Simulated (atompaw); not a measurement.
**Plane-wave convergence, PAW (atompaw) potential for Cm**

| Quantity | Value |
| --- | --- |
| Element | Cm (Z = 96) |
| Generator | atompaw 4.2.0.5 |
| Type | PAW |
| Functional | PBEsol |
| Relativity | scalar-relativistic |
| Frozen core | [Xe] 4f14 5d10 6s2 |
| Valence charge | 16 |
| Reference configuration | 5f7 6p6 6d1 7s1 7p0 (charge +1) |
| Partial waves | 7s (bound): rc 2.60 bohr; 7s channel at 3 Ry: rc 2.95 bohr; 6p (bound): rc 2.45 bohr; 7p (bound, empty): rc 2.65 bohr; 6d (bound): rc 2.95 bohr; 6d channel at 4.65 Ry: rc 2.95 bohr; 5f (bound): rc 1.45 bohr; 5f channel at -0.1 Ry: rc 1.45 bohr |
| Local potential | troulliermartins scheme with l = 4 at 0.5 Ry, radius 2.05 bohr |
| Core correction | smooth core density matched at 2.40 bohr |
| Augmentation charge | sinc compensation charge, radius 2.80 bohr; PAW radius 2.95 bohr; waves and projectors: custom polynom2 7 10 vanderbiltortho |

The pseudo-atom Hamiltonian at the reference potential is diagonalised in spherical Bessel functions j_l(qr) that vanish at 20 bohr, with q² up to the cutoff. All-electron valence levels (Ry): 7s -0.7288, 6p -2.3832, 7p -0.3994, 6d -0.5782, 5f -0.9734.

How do the lowest levels (Ry) of each channel move with the cutoff, and are there ghosts?

```json
{"cutoff (Ry)": "8", "s #1": "-5.5262", "s #2": "-0.7254", "s #3": "-0.2133", "p #1": "-2.3205", "p #2": "-0.3933", "d #1": "-0.5549", "f #1": "-0.0776", "f #2": "0.0122", "Σ f·Δε (mRy)": "6645.8"}
{"cutoff (Ry)": "15", "s #1": "-10.6666", "s #2": "-0.7280", "s #3": "-0.2145", "p #1": "-2.3782", "p #2": "-0.3989", "d #1": "-0.5759", "f #1": "-0.0976", "f #2": "-0.0293", "Σ f·Δε (mRy)": "6135.7"}
{"cutoff (Ry)": "25", "s #1": "-12.1111", "s #2": "-0.7287", "s #3": "-0.2145", "p #1": "-2.3811", "p #2": "-0.3993", "d #1": "-0.5776", "f #1": "-0.8546", "f #2": "-0.0738", "Σ f·Δε (mRy)": "817.1"}
{"cutoff (Ry)": "35", "s #1": "-12.2330", "s #2": "-0.7288", "s #3": "-0.2146", "p #1": "-2.3823", "p #2": "-0.3993", "d #1": "-0.5780", "f #1": "-0.8803", "f #2": "-0.0738", "Σ f·Δε (mRy)": "629.7"}
{"cutoff (Ry)": "50", "s #1": "-12.2409", "s #2": "-0.7288", "s #3": "-0.2146", "p #1": "-2.3829", "p #2": "-0.3994", "d #1": "-0.5782", "f #1": "-0.9093", "f #2": "-0.0740", "Σ f·Δε (mRy)": "422.4"}
{"cutoff (Ry)": "70", "s #1": "-12.2432", "s #2": "-0.7288", "s #3": "-0.2146", "p #1": "-2.3831", "p #2": "-0.3994", "d #1": "-0.5782", "f #1": "-0.9176", "f #2": "-0.0740", "Σ f·Δε (mRy)": "363.3"}
{"cutoff (Ry)": "100", "s #1": "-12.2437", "s #2": "-0.7288", "s #3": "-0.2146", "p #1": "-2.3831", "p #2": "-0.3994", "d #1": "-0.5782", "f #1": "-0.9293", "f #2": "-0.0740", "Σ f·Δε (mRy)": "281.2"}
{"cutoff (Ry)": "140", "s #1": "-12.2437", "s #2": "-0.7288", "s #3": "-0.2146", "p #1": "-2.3832", "p #2": "-0.3994", "d #1": "-0.5782", "f #1": "-0.9340", "f #2": "-0.0740", "Σ f·Δε (mRy)": "248.5"}
{"cutoff (Ry)": "180", "s #1": "-12.2437", "s #2": "-0.7288", "s #3": "-0.2146", "p #1": "-2.3832", "p #2": "-0.3994", "d #1": "-0.5782", "f #1": "-0.9423", "f #2": "-0.0741", "Σ f·Δε (mRy)": "190.3"}
{"cutoff (Ry)": "260", "s #1": "-12.2437", "s #2": "-0.7288", "s #3": "-0.2146", "p #1": "-2.3832", "p #2": "-0.3994", "d #1": "-0.5782", "f #1": "-0.9608", "f #2": "-0.0741", "Σ f·Δε (mRy)": "60.8"}
{"cutoff (Ry)": "400", "s #1": "-12.2437", "s #2": "-0.7288", "s #3": "-0.2146", "p #1": "-2.3832", "p #2": "-0.3994", "d #1": "-0.5782", "f #1": "-0.9695", "f #2": "-0.0742", "Σ f·Δε (mRy)": "0.0"}
```

Result: ghost state, extra bound levels that the all-electron valence spectrum of the same l lacks: s at -166.6 eV (a true bound ghost makes a file unfit for plane-wave use); 10 mRy is reached at over 300 Ry and 1 mRy at over 300 Ry.

The atompaw run behind this took 12 s of wall time on one thread (processor not recorded).
